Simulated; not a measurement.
The nitrogen ion N3+, 4 electrons, occupied as [He] 2s2 (the NIST ground configuration).

All-electron calculation, non-relativistic Kohn-Sham, PBE, spin-polarised, spherical densities, point nucleus. Program: a radial shooting solver on a logarithmic mesh with Libxc functionals.

Energy parts (hartree):
total: -51.13047
kinetic: 51.04164
electron-nucleus: -111.43933
Hartree: 14.44365
exchange-correlation: -5.17643

Orbitals (lengths in bohr, moments of r in powers of bohr; <r^-3> diverges for s and p1/2; r(90%) holds 90 % of the orbital's charge):
orbital  occ.  eigenvalue (hartree)    <r^4>  r(90%)     <r>  <r^-3>
1s          2             -16.55864  0.01315   0.410  0.2291       -
2s          2              -2.50195    3.560    1.71   1.106       -

The highest occupied level is 2s at -68.081 eV. The electron density at the nucleus is 212.4 e/bohr^3. For comparison, the ionisation energy in NIST's Atomic Spectra Database is 77.474 eV (measured). In exact Kohn-Sham theory the highest level is minus the ionisation energy, but local and semilocal functionals leave it too shallow, through self-interaction and a potential that decays too fast; potentials with the right tail come closer.

Timing: the calculation behind this took 0.08 s (wall time) on one thread (processor not recorded).
